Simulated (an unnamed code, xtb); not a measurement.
## Two isomers of C3H10B2

We compare X, `CBCBC`, a singlet, with Y, `BCB(C)C`, a singlet. Both are isolated molecules in the gas phase, relaxed with PBE-D3(BJ)/def2-SVP; the shapes shown needn't be the lowest conformers.

X (Å):

```yaml
atoms:
  - { symbol: C, position_ang: [-0.3711, -0.4895, 1.4525] }
  - { symbol: C, position_ang: [0.4827, -2.5043, 3.1464] }
  - { symbol: C, position_ang: [1.1726, 1.8044, 1.5405] }
  - { symbol: B, position_ang: [0.6748, -1.5728, 1.9018] }
  - { symbol: B, position_ang: [0.1222, 0.8228, 2.1626] }
  - { symbol: H, position_ang: [-0.3099, -0.3550, 0.3517] }
  - { symbol: H, position_ang: [-1.3866, -0.7639, 1.8045] }
  - { symbol: H, position_ang: [1.7133, -1.6750, 1.2616] }
  - { symbol: H, position_ang: [1.3760, -2.4612, 3.8084] }
  - { symbol: H, position_ang: [0.4611, -3.5602, 2.7896] }
  - { symbol: H, position_ang: [-0.4286, -2.3218, 3.7492] }
  - { symbol: H, position_ang: [-0.3102, 1.0762, 3.2795] }
  - { symbol: H, position_ang: [2.0094, 1.9742, 2.2547] }
  - { symbol: H, position_ang: [1.5888, 1.5068, 0.5580] }
  - { symbol: H, position_ang: [0.6999, 2.8081, 1.4349] }
```

Y (Å):

```xyz
15

C    -1.0167    0.6456    0.4479
C     0.4582   -0.6901    2.3509
C     0.2162   -1.7150   -0.1731
B    -2.3771    0.3532    1.1305
B    -0.1011   -0.5901    0.8828
H    -2.5575    0.6336    2.3035
H    -3.2684   -0.2273    0.5337
H    -0.5473    1.5455    0.9010
H    -1.0822    0.7040   -0.6564
H    -0.2076   -1.4142    2.8807
H     1.4712   -1.1411    2.3998
H     0.4372    0.2485    2.9385
H     1.0740   -1.3340   -0.7777
H     0.5473   -2.6793    0.2628
H    -0.6036   -1.8913   -0.8991
```

Problem. Estimate E(Y) − E(X) at the level CCSD(T)/def2-SVP + ΔMP2/def2-TZVPP.

Solution. Too close to call at this level: CCSD(T)/def2-SVP + ΔMP2/def2-TZVPP gives E(Y) − E(X) = +0.16 kcal/mol.

The same difference at several levels:

| level | geometry | E(Y) − E(X) (kcal/mol) | departure from the last row (kcal/mol) | job, with rough time for the two |
| --- | --- | --- | --- | --- |
| GFN2-xTB | GFN2-xTB | +0.12 | −0.04 | optimisation |
| HF/STO-3G | GFN2-xTB | +0.66 | +0.50 | single point, 0.3 s |
| r2SCAN-D4/def2-SVP | GFN2-xTB | +0.57 | +0.42 | single point, 2.5 s |
| PBE-D3(BJ)/def2-SVP | PBE-D3(BJ)/def2-SVP | +0.78 | +0.62 | optimisation, 40 s |
| HF/def2-SVP | PBE-D3(BJ)/def2-SVP | +0.92 | +0.76 | part of the CCSD(T) run |
| MP2/def2-SVP | PBE-D3(BJ)/def2-SVP | +0.23 | +0.07 | part of the CCSD(T) run |
| CCSD(T)/def2-SVP | PBE-D3(BJ)/def2-SVP | +0.35 | +0.19 | single point |
| CCSD(T)/def2-SVP + ΔMP2/def2-TZVPP | PBE-D3(BJ)/def2-SVP | +0.16 |  | single point, 29 s |

As drawn, both hold the same kinds of bond in the same numbers.

The largest departure from CCSD(T)/def2-SVP + ΔMP2/def2-TZVPP is that of HF/def2-SVP, 0.76 kcal/mol. A small imaginary or near-zero mode remains, so no thermal terms are given. The last row adds to CCSD(T) the change of the MP2 difference between the two basis sets, here −0.19 kcal/mol.

The correlated steps freeze 5 core orbitals. Codes used: unnamed code, xtb 6.7.1; the last row on 2 threads of Intel(R) Xeon(R) Platinum 8488C (Sapphire Rapids) on a shared host.
